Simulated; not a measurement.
Exchange energies: the exact (Fock) value of the Kohn-Sham orbitals and density-functional approximations, as 100 (|E| - |E exact|)/|E exact|, negative where the magnitude is too small. Species: Kr33+ [He] 2s1; Cr [Ar] 3d5 4s1; Al+ [Ne] 3s2; Xe [Xe]; P4+ [Ne] 3s1. Calculated with a radial shooting solver on a logarithmic mesh with Libxc functionals: non-relativistic Kohn-Sham, exchange-only PBE, spin-polarised, spherical densities, point nucleus. Every spin shell is full or empty, so the densities are truly spherical. Functionals are evaluated on that one density, not self-consistently.

functional          Kr33+        Cr       Al+        Xe       P4+
exact (hartree)  -25.6080  -47.5764  -17.8412  -178.978  -21.2899
LDA                -13.17     -6.41     -8.41     -4.72     -8.37
B88                 -0.40     +0.36     +0.13     +0.01     -0.02
PW86                +0.30     +0.63     +0.77     -0.24     +0.50
WC                  -3.36     -0.93     -1.60     -0.85     -1.72
AM05               -10.32     -5.73     -7.26     -4.42     -7.23
B86b                -0.49     +0.41     +0.25     -0.03     +0.05
G96                 -0.17     +0.53     +0.16     +0.34     +0.09
EV93                +4.08     +0.83     +1.76     -0.38     +1.43
MS2                 +0.32     +0.12     +0.29     -0.62     +0.13
MVS                 -0.44     +0.12     -0.18     +0.05     -0.23

Time and hardware: 5 timed runs behind this took 0.11 to 0.31 s of wall time each (median 0.17 s), on one thread (processor not recorded).
